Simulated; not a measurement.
Computed with an electronic-structure code on PBE0-D4/def2-TZVP structures; ΔE is electronic, products minus reactants. CBS: MP2 limit from def2 TZ/QZ plus the TZ coupled-cluster correction, frozen cores. This one scheme is used for every species. DFT in def2-TZVPP. B3LYP here is the variant with VWN-RPA as its local correlation; programs differ in this. HSE06 is defined as in plane-wave codes.

Consider the cleavage of the B–B bond: `BB1OC1F` + HCl → `FC1OB1Cl` + BH₃.

Is it downhill or uphill in electronic energy at CCSD(T)/CBS, and by how much? (An estimate is asked.)

The calculation gave: Downhill: ΔE = -16.1 kcal/mol.

What do these levels give: BHLYP-D4, PBE, PBE0, B3LYP, HSE06, CCSD(T)/def2-SVP? (An estimate is asked.)

Computed: BHLYP-D4 -16.8, PBE -13.2, PBE0 -14.5, B3LYP -15.4, HSE06 -14.5, CCSD(T)/def2-SVP -19.7 kcal/mol.

Largest T1 diagnostic among the species: 0.016.

From r2SCAN to r2SCAN0 (25 % exact exchange), in def2-TZVPP and without D4, ΔE moves by −0.9 kcal/mol. Leaving LDA and LC-ωPBE aside and taking each functional with its dispersion term where it has one, the values, not all of them listed here, spread over 3.6 kcal/mol, from B2PLYP to PBE-D4. LDA lies +1.1 kcal/mol from PBE without D4.

Wall-clock times of runs on species here (2 to 8 atoms): CCSD(T)/def2-SVP single point (4 runs), 0.1 to 4.1 s each; PBE0-D4/def2-TZVP vibrational analysis (4 runs), 1.5 s to 1.8 min each. They ran on 2 to 4 threads of Arm Neoverse V1 (where recorded). Some hosts were shared with other jobs. The program was a development build.
